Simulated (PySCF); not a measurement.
Diatomics of At with the third period

HF with double-zeta basis sets in PySCF, for the lowest determinant that a PBE0 search found; no spin–orbit coupling. De refers to high-spin ground-configuration atoms. A positive dipole means M(−)At(+).

| M | basis | reference | state (unpaired electrons) | Re (Å) | ωe (cm⁻¹) | De (eV) | μ (D) |
| --- | --- | --- | --- | --- | --- | --- | --- |
| Na | def2-SVP | RHF | singlet (closed shell) | 2.838 | 232 | 2.19 | -9.69 |
| Mg | def2-SVP | UHF | doublet (σ ↑) | 2.714 | 285 | 1.68 | -3.42 |
| Al | def2-SVP | RHF | singlet (closed shell) | 2.669 | 284 | 2.58 | -2.19 |
| Si | cc-pV(D+d)Z/cc-pVDZ-PP | UHF | doublet (π ↑) | 2.588 | 319 | 1.63 | -1.35 |
| P | def2-SVP | UHF | triplet (π ↑↑) | 2.547 | 311 | 0.61 | -0.48 |
| Cl | def2-SVP | RHF | singlet (closed shell) | 2.458 | 372 | 0.59 | 2.49 |

Q: By what factor does the well depth vary along the series?

A: At HF it runs from 0.59 eV (AtCl) to 2.58 eV (AlAt), a factor of 4.37.

The rows differ in basis set, which adds steps of its own.

The state changes along the series, so neighbouring rows are not always alike in their bonding.

Spin–orbit coupling is left out, which matters for elements this heavy, above all for dissociation energies. Where the molecule has an RHF reference, its open-shell atoms are computed with UHF. Hartree–Fock leaves out correlation, which carries a large part of most bond energies and some tenths to 1 eV of ionisation energies. States were picked by a PBE0 search and need not be the measured ground states.
